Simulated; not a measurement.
All-electron atom: Sc2+ in [Ar] 3d1.

Method: non-relativistic Kohn-Sham, TPSS, spin-unpolarised, spherical densities, point nucleus; meta-GGA in the generalised Kohn-Sham scheme; computed with a radial shooting solver on a logarithmic mesh with Libxc functionals.

Energy parts (eV):
total: -20678.506
kinetic: 20659.457
electron-nucleus: -48654.254
Hartree: 8366.700
exchange-correlation: -1050.409

Orbitals (lengths in bohr, moments of r in powers of bohr):
| orbital | occ. | eigenvalue (eV) | <r^2> |
|---|---|---|---|
| 1s | 2 | -4397.812 | 0.007258 |
| 2s | 2 | -487.3379 | 0.1411 |
| 2p | 6 | -404.0641 | 0.1175 |
| 3s | 2 | -70.4682 | 1.342 |
| 3p | 6 | -49.1614 | 1.591 |
| 3d | 1 | -17.7872 | 3.116 |
| 4s | 0 | -15.4972 | 11.03 |
| 4p | 0 | -11.5302 | 15.19 |

The highest occupied level is 3d at -17.787 eV. The electron density at the nucleus is 6185 e/bohr^3.

Timing: the calculation behind this took 0.09 s (wall time) on one thread (processor not recorded).
